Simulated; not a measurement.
Reaction (redistribution): `[SiH3]O/C=[N]\[GaH][Cl]` + `BSC=C` → `B[S][GaH][Cl]` + `C=C/N=C/O[SiH3]`

Isolated molecules relaxed with PBE0-D4/def2-TZVP; ΔE leaves out vibrations. CBS: MP2 limit from def2 TZ/QZ plus the TZ coupled-cluster correction, frozen cores. Double bonds are as drawn, so ΔE can hold a change between cis and trans. Functionals use def2-TZVPP. For Ga outer-core shells are correlated without core-valence functions, which leaves a few kJ/mol of doubt a bond. Scalar relativity is left out up to krypton. One conformer a species, not always the lowest.

```
             level  ΔE (kcal/mol)  difference from CCSD(T)/CBS
            PBE-D4          -12.5                         -0.6
         r2SCAN-D4          -12.4                         -0.5
           ωB97M-V          -12.8                         -0.9
            B2PLYP          -13.4                         -1.5
               PBE          -13.6                         -1.7
              PBE0          -14.7                         -2.8
     HF/def2-TZVPP          -17.9                         -6.0
    MP2/def2-TZVPP          -11.8                          0.1
SCS-MP2/def2-TZVPP          -12.2                         -0.3
   CCSD/def2-TZVPP          -12.8                         -0.9
CCSD(T)/def2-TZVPP          -12.0                         -0.1
    MP2/def2-QZVPP          -11.7                          0.2
SCS-MP2/def2-QZVPP          -12.1                         -0.2
      HF/CBS(def2)          -17.6                         -5.7
     MP2/CBS(def2)          -11.7                          0.2
    CCSD/CBS(def2)          -12.7                         -0.8
       CCSD(T)/CBS          -11.9                            0
```

Largest T1 diagnostic among the species: 0.015.

From PBE to PBE0 (25 % exact exchange), in def2-TZVPP and without D4, ΔE moves by −1.1 kcal/mol. The D4 term adds +1.9 kcal/mol with B3LYP and +1.0 kcal/mol with PBE0; it sums over pairs of atoms, weighted by their polarisabilities, and B3LYP, whose exchange is more repulsive, gets the larger term.

B3LYP here is the variant with VWN-RPA as its local correlation; programs differ in this.

CCSD(T)/CBS has its own doubt, a few kJ/mol and more with outer-core shells, so smaller differences from it don't rank the levels.

Wall times of runs on species here (7 to 13 atoms): PBE-D4/def2-TZVPP single point (4 runs), 2.3 to 4 s each on 2 to 4 threads, plus one NVIDIA H100 GPU for one of the runs; B97M-V/def2-TZVPP single point (3 runs), 2.8 to 16 s each on 2 threads, plus one NVIDIA H100 GPU for one of the runs; MP2/def2-QZVPP single point (4 runs), 6.5 to 38 s each on 2 to 4 threads, plus one NVIDIA H100 GPU for one of the runs; PBE0-D4/def2-TZVP vibrational analysis (3 runs), 98 s to 2.7 min each on 2 threads, plus one NVIDIA H100 GPU for one of the runs. They ran on various AMD EPYC and Arm Neoverse processors. The hosts and some GPUs were shared, and the program was a development build.
